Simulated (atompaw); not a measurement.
Scattering properties, PAW (atompaw) potential for Fr (Z = 87)

- Element: francium
- Generator: atompaw 4.2.0.5
- Type: PAW
- Functional: PBE
- Relativity: scalar-relativistic
- Frozen core: [Rn]
- Valence charge: 1
- Reference configuration: 6d0.5 7s0.5 7p0
- Partial waves: 7s (bound): rc 3.00 bohr; 7s channel at 4.55 Ry: rc 3.00 bohr; 7p (bound, empty): rc 3.00 bohr; 7p channel at 3.8 Ry: rc 3.00 bohr; 6d (bound): rc 3.00 bohr; 6d channel at 1.15 Ry: rc 3.00 bohr
- Local potential: bessel scheme, radius 2.95 bohr
- Core correction: smooth core density matched at 2.00 bohr
- Augmentation charge: sinc compensation charge, radius 2.70 bohr; PAW radius 3.00 bohr; waves and projectors: custom rrkj vanderbiltortho

The phase is arctan(r·u′/u) with u = r·R(r), unwrapped; energies in Ry, scanned from -2 to 5 Ry. A pole is an energy at which the radial function vanishes at the test radius. The pseudo phase is shifted by a multiple of π to meet the all-electron one at the reference energy, and phase errors are pseudo minus all-electron; the curves can meet again beyond the range given. Levels narrower than the energy grid can be missing from the lists of poles.

Q: For each channel, where are the poles, and over which energies does the pseudopotential scatter like the atom?

A:

```tsv
channel	radius (bohr)	reference energy (Ry)	poles, all-electron	poles, pseudo	unbroken range about the reference energy with phases within 0.05 rad	phase error 1 Ry above the reference energy (rad)
s	3.00	-0.17	-1.90, 3.93	3.92	-1.6 to 0.7	-0.063
p	3.00	-0.06	-0.33	-0.33	-0.9 to 2.2	-0.004
d	3.00	-0.03	1.84	1.84	below 4.3	-0.000
```

Note: ghost states, extra bound levels that the all-electron valence spectrum of the same l lacks: s at -35.6 eV, p at -12.8 eV. A true bound ghost makes a file unfit for plane-wave use.

Phases in the p channel:

```csv
E (Ry),all-electron,pseudo
-2.00,1.201,1.183
-1.52,0.939,0.882
-1.04,-0.761,-0.853
-0.56,-1.480,-1.484
-0.08,-1.633,-1.633
0.40,-1.720,-1.721
0.88,-1.805,-1.808
1.36,-1.928,-1.936
1.84,-2.192,-2.212
2.32,-3.026,-3.076
2.80,-4.062,-4.075
3.28,-4.396,-4.398
3.76,-4.529,-4.529
4.24,-4.600,-4.601
4.72,-4.647,-4.649
```

Run time: the atompaw run behind this took 1.8 min of wall time on one thread (processor not recorded).
